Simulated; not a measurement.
Calculated with an electronic-structure code (gas phase, PBE0-D4/def2-TZVP geometries, no zero-point term in ΔE). CCSD(T)/CBS is the MP2 limit (def2-TZVPP, def2-QZVPP) plus CCSD(T) − MP2 in def2-TZVPP, frozen cores. This one scheme is used for every species. DFT in def2-TZVPP. Each species was taken in one conformer, which may not be the lowest.

Reaction (ligand exchange at the Si–O bond): `CCO[SiH2]C` + `N=CF` → `C[SiH2]/N=C/F` + `CCO`

```
        species  PBE-D4 energy (Eh)
   `CCO[SiH2]C`          -484.78349
         `N=CF`          -193.76259
`C[SiH2]/N=C/F`          -523.62154
          `CCO`          -154.91192
```

**Question.** Work out ΔE.

**Answer.** ΔE = (-523.62154) + (-154.91192) − (-484.78349) − (-193.76259) = 0.01262 Eh = +0.34 eV. CCSD(T)/CBS gives +0.42 eV.

Largest T1 diagnostic among the species: 0.013.

Wall time of a run on species here: CCSD(T)/def2-QZVPP single point, 5.7 min. It ran on 2 threads of Arm Neoverse V2. Shared host; development build.
